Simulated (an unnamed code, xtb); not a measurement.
Molecule: SbH (charge 0, triplet). SMILES: [SbH]

Atoms: Sb1, H2. Bonds: Sb1-H2.

Optimised bond lengths (Å) and angles (degrees) at several levels: GFN-FF with xtb; GFN2-xTB with xtb; HF/def2-TZVP with the unnamed code; SVWN5/def2-TZVP with the unnamed code; B3LYP-D3(BJ)/def2-TZVP with the unnamed code.

```csv
coordinate,GFN-FF,GFN2-xTB,HF/def2-TZVP,SVWN5/def2-TZVP,B3LYP-D3(BJ)/def2-TZVP
Sb1-H2,1.701,1.761,1.703,1.724,…
```

### Question
What belongs in the gaps?

### Answer

- Sb1-H2, B3LYP-D3(BJ)/def2-TZVP: 1.723
